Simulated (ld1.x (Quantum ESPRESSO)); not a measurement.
Pseudopotential generation for silicon (Si): ultrasoft, PW91, scalar-relativistic.

Si (Z = 14), ultrasoft, made with ld1.x (Quantum ESPRESSO) 7.5 (PW91, scalar-relativistic). Core [He], reference 2s2 2p6 3s1.75 3p2.25. Waves: 2s (bound): rcut 0.85, rcutus 1.10 bohr; 3s (bound): rcut 0.85, rcutus 1.10 bohr; 2p (bound): rcut 1.00, rcutus 1.20 bohr; 3p (bound): rcut 1.00, rcutus 1.20 bohr. Local part: all-electron potential smoothed inside 0.90 bohr (lloc = -2). Core correction: a·sin(br)/r model core, default radius (core density twice the valence density). Augmentation charge: built from norm-conserving waves at rcut, not smoothed further.

Q: Does the generator finish with these settings?

A: No. ld1.x (Quantum ESPRESSO) 7.5 stopped with "chargeps: negative rho": the pseudo-density turned negative during the self-consistent test, most likely because a state had been found with a wrong node count and its wave set to zero before. Before that it printed "Warning: n=3, l=1 expected 1 nodes, found 0".

Timing: the calculation behind this lasted 0.33 s of wall time on one thread (processor not recorded).
